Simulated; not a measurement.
Species: Cm2+. Configuration: [Rn] 5f7 7p1 (not the ground configuration). Calculated with a radial shooting solver on a logarithmic mesh with Libxc functionals: scalar-relativistic Kohn-Sham, PBE, spin-unpolarised, spherical densities, finite nucleus; Fermi nuclear charge, rms radius 5.8153 fm.

Normalised radial functions P(r) = r R(r), r in bohr:

```
   r/bohr * 5s, o 6p, + 5f (the largest magnitude, 1.48, reaches the edge; | marks zero, & curves that meet)
0.0006126                             & *
0.0008436                             &  *
 0.001162                             &  *
 0.001613                             &   *
 0.002221                             &    *
 0.003059                             &    *
 0.004212                             &     *
 0.005801                             +o    *
 0.008052                             +o   *
  0.01109                             + &
  0.01527                            *+ o
  0.02103                        *    +  o
  0.02896                     *       +  o
   0.0402                     *       + o
  0.05537                           * o+
  0.07625                          o  | +    *
    0.105                         o   |   +       *
   0.1446                           o |  *   +
   0.2007                *            |   o    +
   0.2764               *             |     o +
   0.3807                            o|+     *
   0.5243                    o+       |                          *
    0.722             +          o    |                       *
   0.9942           +                 |       o *
     1.38               +             | *              o
    1.901                    +        *             o
    2.618                         +   *      o
    3.605                            +* o
    4.964                             &
    6.891                             &
     9.49                             &
    13.07                             &
```

5s: eigenvalue -390.43 eV, 4 radial nodes at r = 0.0142, 0.0593, 0.154, 0.348 bohr, <r> = 0.613 bohr, 90 % of the charge inside 0.864 bohr. 6p: eigenvalue -42.769 eV, 4 radial nodes at r = 0.0562, 0.159, 0.365, 0.816 bohr, <r> = 1.66 bohr, 90 % of the charge inside 2.38 bohr. 5f: eigenvalue -23.757 eV, 1 radial node at r = 0.400 bohr, <r> = 1.20 bohr, 90 % of the charge inside 1.92 bohr.

Time and hardware: the calculation behind this took 0.23 s of wall time on one thread (processor not recorded).
